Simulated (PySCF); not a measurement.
Gas-phase equilibrium of 1 mol NH₃, 0.15 mol H₂ at 1000 K and 0.100 bar, among 8 species (NH, N₂, H, H₂, N₂H₂, N, NH₃, NH₂). Only gases are allowed; each row takes one source of thermochemistry for all species, and Cantera finds the minimum.

Method: PySCF energies plus ideal-gas RRHO corrections (1 bar). The comparison is the NASA 1993 polynomial table, which mixes measured and estimated data. † marks an energy on the PBE0/def2-TZVP geometry and frequencies; other levels use their own. MP2 freezes the core. Open shells (unrestricted) among the columns below: H (multiplicity 2); the rest are closed-shell singlets. MP2 isn't extrapolated to the basis-set limit. The harmonic model lacks anharmonicity and excited electronic states, which grow with temperature; levels with a mode under 35 cm⁻¹ are left out.

Molecules larger than those listed are left out. Table species left out: N2H4.

Mole fractions:

| thermochemistry | x H₂ | x N₂ | x NH₃ | x H |
|---|---|---|---|---|
| table | 0.77 | 0.23 | 1.9e-5 | 6.3e-9 |
| BLYP/def2-TZVP† | 0.77 | 0.23 | 1.8e-6 | 6.9e-9 |
| HF/def2-TZVP† | 0.77 | 0.23 | 2.4e-6 | 4.7e-6 |
| M06-2X/def2-TZVP† | 0.77 | 0.23 | 8.9e-6 | 9.6e-9 |
| MP2/def2-SVP† | 0.77 | 0.23 | 9.9e-7 | 1.1e-7 |
| PBE0/def2-TZVP | 0.77 | 0.23 | 0.00013 | 2.5e-8 |
| LDA/def2-TZVP† | 0.76 | 0.23 | 0.0068 | 2.7e-9 |
The most sensitive of these is NH₃: it spans a factor of 10^3.8 over these rows; at this temperature one factor of ten is RT ln 10 = 19 kJ/mol.
